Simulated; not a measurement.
Q: These are the eigenvalues of the occupied orbitals of an atom or ion with whole-number occupations (eV). All-electron calculation, scalar-relativistic Kohn-Sham, PBEsol, spin-polarised, spherical densities, finite nucleus; Fermi nuclear charge, rms radius of each element as measured or else 0.836 A^(1/3) + 0.57 fm. Program: a radial shooting solver on a logarithmic mesh with Libxc functionals.

1s down: -187429.1
1s up: -187429.1
2s down: -37982.35
2s up: -37982.35
2p down: -28735.91
2p up: -28735.91
3s down: -10151.58
3s up: -10151.58
3p down: -7681.404
3p up: -7681.404
3d down: -6149.922
3d up: -6149.922
4s down: -2881.849
4s up: -2881.849
4p down: -2082.241
4p up: -2082.241
4d down: -1499.536
4d up: -1499.536
4f down: -954.1622
4f up: -954.1622
5s down: -739.7631
5s up: -739.7631
5p down: -474.2598
5p up: -474.2598
5d down: -263.2314
5d up: -263.2314
6s down: -132.9890
6s up: -132.9889
5f down: -70.1314
5f up: -70.1313
6p down: -63.2701
6p up: -63.2700
6d up: -13.2529
6d down: -13.2526
6f up: -0.4664

Which element is it, and in what charge state? The configuration may be excited. Open shells, if any, are filled with parallel spins first.

A: Z = 111, roentgenium, charge 0: Rg in [Rn] 5f14 6d10 6f1. The list shows which subshells hold electrons but not how many an open one holds; the 1s level, -6887.9 hartree, gives Z - s = 117.4 by -(Z - s)^2/2, which with screening and relativity narrows Z to a few neighbours, and the depths of the outer levels then fix element, charge and occupations together.

Run time: the calculation behind this needed 1.1 s of wall time on one thread (processor not recorded).
